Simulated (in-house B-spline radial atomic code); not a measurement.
A run on Ac⁻ that did not converge. Method: scalar-relativistic (X2C) TPSSh, spin-polarised, spherical fractional occupations, exact exchange averaged over the configuration, Fermi nucleus of rms radius 5.66974 fm; computed with a B-spline radial code for spherical atoms.

Command:
```bash
python run_scf.py task.json out
```
Settings (nuclear radius in fm, mass in u):
```
Z                89
configuration    [Rn] 6d2 7s2
hamiltonian      x2c
method           tpssh
spin_polarised   True
nucleus          fermi
rms_radius       5.66974
atomic_mass      227.02775
speed_of_light   137.035999084
exact_exchange   averaged over the configuration
```

First and last ten iterations of the last attempt (damped for 15 steps, keeping 80 % of the old Fock matrix, then DIIS):
```
 iter        energy (Eh)    residual
    1      -25673.202613    3.18e-01
    2      -25698.841417    5.38e-01
    3      -25704.235536    3.82e-01
    4      -25707.212315    2.76e-01
    5      -25708.850108    1.85e-01
    6      -25709.746848    1.25e-01
    7      -25710.234715    8.19e-02
    8      -25710.498436    5.40e-02
    9      -25710.640318    3.70e-02
   10      -25710.716429    2.70e-02
  111      -25710.585941    2.52e-02
  112      -25710.586758    2.52e-02
  113      -25710.585702    2.52e-02
  114      -25710.585713    2.53e-02
  115      -25710.581276    2.57e-02
  116      -25710.208471    3.57e-02
  117      -25705.396488    9.93e-02
  118      -25400.487484    1.32e+00
  119      -25486.273394    1.08e+00
  120      -25486.285325    1.08e+00
 not converged after 120 iterations
```

The smallest residual met was 4.6e-03; the threshold is about 9e-07. No energy from this run should be used. Time taken, with all properties: 5.4 s on 1 thread of Intel(R) Xeon(R) 6975P-C, with other jobs on the host.
